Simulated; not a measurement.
The numbers below are computed, except where a source is named.
Mg+, 11 electrons, occupied as [Ne] 3s1. Level of theory: scalar-relativistic Kohn-Sham, r2SCAN, spin-unpolarised, spherical densities, finite nucleus; meta-GGA in the generalised Kohn-Sham scheme; Fermi nuclear charge, rms radius 3.057 fm (a radial shooting solver on a logarithmic mesh with Libxc functionals).

Local quantities along the radius. ELF = 1/(1 + alpha^2) is the electron localisation function; alpha = (tau - tau_W)/tau_unif compares the Pauli kinetic energy density with that of the uniform gas. tau is taken from the large components.

r (bohr)	ELF	alpha
0.008711	1.000	0.008119
0.009822	1.000	0.008402
0.01116	1.000	0.008762
0.01259	1.000	0.009166
0.01419	1.000	0.009649
0.01613	1.000	0.01027
0.01819	1.000	0.01098
0.0205	1.000	0.01184
0.0233	1.000	0.01298
0.02628	1.000	0.01431
0.02963	1.000	0.01598
0.03367	1.000	0.01827
0.03796	1.000	0.02106
0.0428	0.999	0.02474
0.04865	0.999	0.03006
0.05485	0.999	0.03697
0.06185	0.998	0.04667
0.07029	0.996	0.06179
0.07925	0.993	0.08310
0.08936	0.987	0.1157
0.1016	0.972	0.1712
0.1145	0.938	0.2562
0.1291	0.865	0.3951
0.1467	0.710	0.6390
0.1654	0.502	0.9960
0.1865	0.315	1.474
0.212	0.207	1.958
0.239	0.182	2.117
0.2695	0.221	1.877
0.3063	0.339	1.397
0.3454	0.503	0.9932
0.3894	0.658	0.7209
0.4426	0.769	0.5487
0.499	0.826	0.4584
0.5626	0.856	0.4109
0.6395	0.867	0.3925
0.721	0.862	0.4006
0.8129	0.840	0.4359
0.9239	0.789	0.5169
1.042	0.693	0.6662
1.175	0.516	0.9676
1.335	0.257	1.699
1.505	0.094	3.100
1.697	0.043	4.700
1.929	0.047	4.484
2.175	0.132	2.569
2.452	0.494	1.013
2.787	0.868	0.3896
3.142	0.976	0.1560
3.543	0.996	0.06179
4.026	0.999	0.02308
4.54	1.000	0.009261
5.119	1.000	0.003767
5.818	1.000	0.001473
6.559	1.000	0.0006304
7.396	1.000	0.0002813
8.405	1.000	0.0001181

On this mesh the ELF has minima near r = 0.24, 1.7 bohr, which separate the shells, and maxima near 0.64 (0.87).

Time and hardware: the calculation behind this took 0.09 s of wall time on one thread (processor not recorded).
